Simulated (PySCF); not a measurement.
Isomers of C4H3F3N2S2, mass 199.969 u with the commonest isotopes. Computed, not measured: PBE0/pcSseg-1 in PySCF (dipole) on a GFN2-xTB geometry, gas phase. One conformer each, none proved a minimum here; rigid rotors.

Question: Order these by dipole moment, smallest first.
A. `[CH3:1][c:2]1[n:3][s:4][n:5][c:6]1[S:7][C:8]([F:9])([F:10])[F:11]` with N5–C6–S7–C8 -2°
B. `[CH3:1][S:2][c:3]1[s:4][n:5][n:6][c:7]1[C:8]([F:9])([F:10])[F:11]` with C1–S2–C3–S4 -1°
C. `[CH3:1][S:2][c:3]1[n:4][n:5][c:6]([C:7]([F:8])([F:9])[F:10])[s:11]1` with C1–S2–C3–N4 0°

Answer: A (2.11 D), C (3.75 D), B (5.72 D).

Question: Order these by radius of gyration √(Σ m r²/M), smallest first.
A. `[CH3:1][S:2][c:3]1[n:4][n:5][c:6]([C:7]([F:8])([F:9])[F:10])[s:11]1` with C1–S2–C3–N4 0°
B. `[CH3:1][S:2][c:3]1[s:4][n:5][n:6][c:7]1[C:8]([F:9])([F:10])[F:11]` with C1–S2–C3–S4 -1°
C. `[CH3:1][c:2]1[n:3][s:4][n:5][c:6]1[S:7][C:8]([F:9])([F:10])[F:11]` with N5–C6–S7–C8 -2°

Answer: B (2.300 Å), C (2.381 Å), A (2.590 Å).

Question: Order these by rotational constant C, largest first.
A. `[CH3:1][S:2][c:3]1[s:4][n:5][n:6][c:7]1[C:8]([F:9])([F:10])[F:11]` with C1–S2–C3–S4 -1°
B. `[CH3:1][S:2][c:3]1[n:4][n:5][c:6]([C:7]([F:8])([F:9])[F:10])[s:11]1` with C1–S2–C3–N4 0°
C. `[CH3:1][c:2]1[n:3][s:4][n:5][c:6]1[S:7][C:8]([F:9])([F:10])[F:11]` with N5–C6–S7–C8 -2°

Answer: A (499.4 MHz), C (464.4 MHz), B (390.1 MHz).

| SMILES | point group | Ia (u·Å²) | Ib (u·Å²) | Ic (u·Å²) | κ | μa (D) | μb (D) | μc (D) |
| --- | --- | --- | --- | --- | --- | --- | --- | --- |
| CSc1nnc(C(F)(F)F)s1 | Cs | 211.10 | 1175.41 | 1295.65 | -0.96 | 3.55 | 1.23 | 0.00 |
| CSc1snnc1C(F)(F)F | C1 | 411.84 | 691.17 | 1011.99 | -0.36 | 5.09 | 2.61 | 0.06 |
| Cc1nsnc1SC(F)(F)F | – | 315.00 | 864.27 | 1088.13 | -0.79 | 1.09 | 1.81 | 0.03 |

Timing: 3 timed runs behind this (PBE0/pcSseg-1 NMR shielding; inputs of 14 atoms) needed 39 s to 1.9 min of wall time each, on one thread of Arm Neoverse V1 (where recorded). Some hosts were shared with other jobs.
